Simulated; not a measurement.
Basis-set extrapolation for CH₄ClNOSi (PBE0-D4/def2-TZVP geometry, frozen core). Multiplicity 1, RHF reference.

```tsv
	def2-TZVPP	def2-QZVPP
HF	-918.016853	-918.046095
MP2 correlation	-0.915026	-0.988373
CCSD(T) correlation	-0.996747	not run
```

Energies in hartree. Use E(X) = E(∞) + A·exp(−7.88·√X) for Hartree–Fock and E(X) = E(∞) + B·X^(−2.97) for correlation, with X = 3 and 4, and add CCSD(T) minus MP2 of the smaller set to the MP2 limit.

Task: What is the CCSD(T) energy at the basis-set limit?

Result: HF limit: -918.046095 + (-0.029242) × 0.13774 = -918.05012. MP2 limit: -0.988373 + (-0.073347) × 0.74074 = -1.04270. Higher-order term: -0.996747 − (-0.915026) = -0.08172. Total: -919.17454 hartree, 4.38 eV below CCSD(T)/def2-TZVPP.

Wall-clock times of runs on this molecule (9 atoms): PBE0-D4/def2-TZVPP single point, 2.7 s; PBE0-D4/def2-TZVP vibrational analysis, 1.9 min. They ran on 4 threads of Arm Neoverse V1. The hosts were shared with other jobs. The program was a development build.
